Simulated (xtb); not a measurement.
xtb was given this input:
```
$ xtb mol.xyz --gfn 2 --chrg -1 --uhf 1 --hess --json

# file mol.xyz
3

O      1.42427737    -0.24577043     0.00533465
Si    -0.01222762     0.33847329     0.01337146
O     -1.40287903    -0.34655783    -0.02873470
```

Question: What zero-point energy does GFN2-xTB in xtb give?

Answer: 3.9 kcal/mol

Question: What harmonic frequencies (imaginary ones negative) does GFN2-xTB give?

Answer: 363, 1067, 1284 cm⁻¹

Question: Give the partial charges in atom order at the level GFN2-xTB.

Answer: O1 -0.64, Si2 0.28, O3 -0.64

Question: Predict the total energy from GFN2-xTB.

Answer: -10.0961 Eh
